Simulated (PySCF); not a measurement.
Start geometry of `C#CC#C[C@@H](C=C)CC` from GFN2-xTB (Å):
```
atom  x, y, z in Å
C1     5.0048   -0.3007    0.2316
C2     3.7791   -0.1729    0.2252
C3     2.4101   -0.0560    0.2129
C4     1.2611    0.0523    0.2305
C5    -0.2198    0.1562    0.1927
C6    -0.6087    1.0854   -0.9271
C7    -1.2392    2.2182   -0.7639
C8    -0.8346   -1.2261    0.0231
C9    -2.3698   -1.1648    0.1529
H10    6.0259   -0.3684    0.2383
H11   -0.5647    0.5883    1.1640
H12   -0.3021    0.7448   -1.9030
H13   -1.5748    2.5840    0.2006
H14   -1.5263    2.8535   -1.5903
H15   -0.5655   -1.6457   -0.9452
H16   -0.4538   -1.8847    0.8048
H17   -2.7754   -0.4953   -0.6271
H18   -2.6778   -0.7932    1.1173
H19   -2.7993   -2.1677   -0.0013
```

Question: What comes out of this run: PBE0-D3(BJ)/def2-SVP geometry optimisation, gas phase in PySCF 2.14.0?

Answer: 
```
atom  x, y, z in Å
C1     5.041   -0.260    0.249
C2     3.828   -0.159    0.235
C3     2.461   -0.046    0.219
C4     1.247    0.057    0.213
C5    -0.208    0.164    0.172
C6    -0.625    1.101   -0.935
C7    -1.311    2.228   -0.757
C8    -0.856   -1.230    0.025
C9    -2.369   -1.198    0.143
H10    6.111   -0.351    0.262
H11   -0.541    0.596    1.134
H12   -0.325    0.793   -1.944
H13   -1.616    2.561    0.241
H14   -1.591    2.863   -1.601
H15   -0.552   -1.654   -0.946
H16   -0.426   -1.890    0.795
H17   -2.820   -0.548   -0.622
H18   -2.684   -0.815    1.127
H19   -2.794   -2.205    0.026
```

The energy falls by 0.417 eV over 8 energy and gradient evaluations, the largest force component goes from 0.1685 to 4.5e-04 Eh/bohr, and the atoms move by 0.044 Å rms after alignment. The bond that changes most is C3≡C4 (both ends alkyne carbon), which lengthens by 0.065 Å. Bonds longer at the end by more than 0.005 Å: 10 of 18; shorter: 4. Among the angles that change most is H13–C7–H14, from 113.5° to 117.1°. Rotational constants go from 3125, 729.4, 611.8 to 3091, 713.5, 599.1 MHz. The orientation of the end geometry is arbitrary; only internal coordinates are fixed.

The run used 176 basis functions and 59 SCF cycles in all. Hardware: Arm Neoverse V1, one thread, shared host with 32 logical CPUs at a one-minute load of 22. Cost: 2.0 min wall, 0.82 GiB resident at most.

Not checked by PBE0-D3(BJ)/def2-SVP frequencies. The numbers are those of one conformer.
